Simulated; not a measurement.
A set of 12 reactions (silylene loss), with CCSD(T)/CBS values in kJ/mol:

```csv
reaction,ΔE
`COCS[SiH3]` → `COCS` + `[SiH2]`,293.2
`NC(O)N[SiH3]` → `NC(N)O` + `[SiH2]`,282.0
`F[Si](F)(F)Br` → `FBr` + `F[Si]F`,632.4
`O=CB[SiH3]` → `BC=O` + `[SiH2]`,226.0
`[SiH3][Ge]([Cl])([Cl])[Cl]` → `[Cl][GeH]([Cl])[Cl]` + `[SiH2]`,265.8
`[SiH3]C1=CN1[SiH3]` → `[SiH3]C1=CN1` + `[SiH2]`,261.3
`[AlH2][NH][SiH2]O[SiH3]` → `O[SiH2][NH][AlH2]` + `[SiH2]`,341.2
`F[SiH2]O[SiH3]` → `O[SiH2]F` + `[SiH2]`,338.8
`F[Si](F)(F)I` → `FI` + `F[Si]F`,530.0
`[SiH3][GaH][Cl]` → `[Cl][GaH2]` + `[SiH2]`,258.9
`CC(C)=N[SiH3]` → `CC(C)=N` + `[SiH2]`,262.4
`C[SiH2]OB[SiH3]` → `BO[SiH2]C` + `[SiH2]`,212.1
```

Calculated with an electronic-structure code (gas phase, PBE0-D4/def2-TZVP geometries, no zero-point term in ΔE). CBS: MP2 limit from def2 TZ/QZ plus the TZ coupled-cluster correction, frozen cores. This one scheme is used for every species. Functionals use def2-TZVPP. B3LYP here is the variant with VWN-RPA as its local correlation; programs differ in this. Elements past krypton have def2 core potentials. For Br, Ga, Ge, I outer-core shells are correlated without core-valence functions, which leaves a few kJ/mol of doubt a bond. Scalar relativity is left out up to krypton. Each species was taken in one conformer, which may not be the lowest.

**Question.** Give the mean, mean absolute and largest difference (level minus CCSD(T)/CBS, kJ/mol) for: PBE-D4, r2SCAN-D4, PBE0-D4, B3LYP-D4, ωB97M-V, PBE, r2SCAN, PBE0, HF/def2-TZVPP, MP2/def2-TZVPP, MP2/def2-QZVPP, HF/CBS(def2), MP2/CBS(def2), CCSD/CBS(def2). (Estimate.)

**Answer.** The calculation gave: 
```tsv
level	mean	mean absolute	largest
PBE-D4	-4.2	14.3	-49.7
r2SCAN-D4	19.6	19.6	26.2
PBE0-D4	8.7	10.1	18.5
B3LYP-D4	-7.0	7.2	-35.7
ωB97M-V	-9.0	9.0	-26.0
PBE	-12.7	16.6	-57.7
r2SCAN	17.4	17.4	24.5
PBE0	1.2	6.6	-15.7
HF/def2-TZVPP	-11.6	18.3	-29.3
MP2/def2-TZVPP	15.2	15.2	33.6
MP2/def2-QZVPP	19.1	19.1	32.4
HF/CBS(def2)	-11.4	17.7	-29.5
MP2/CBS(def2)	22.0	22.0	34.8
CCSD/CBS(def2)	-3.2	4.5	-6.3
```

The largest T1 diagnostic in the set is 0.021, for `BC=O` (customary mark 0.02).

CCSD(T)/CBS is a level of theory with its own doubt, and the functionals carry their triple-zeta basis error, so these figures describe this set and don't rank the functionals.

Wall times of runs on species here (2 to 14 atoms): PBE-D4/def2-TZVPP single point (26 runs), 0.3 to 7 s each; r2SCAN-D4/def2-TZVPP single point (26 runs), 0.55 to 10 s each; B97M-V/def2-TZVPP single point (22 runs), 0.65 to 18 s each; wB97M-V/def2-TZVPP single point (26 runs), 0.85 to 23 s each; PBE0-D4/def2-TZVP relaxation (26 runs), 1.3 to 94 s each; PBE0-D4/def2-TZVP vibrational analysis (22 runs), 0.9 s to 4.8 min each. They ran on 2 to 4 threads of various AMD EPYC, Arm Neoverse and Intel Xeon processors (where recorded). Some hosts were shared, so the times are rough. The program was a development build.
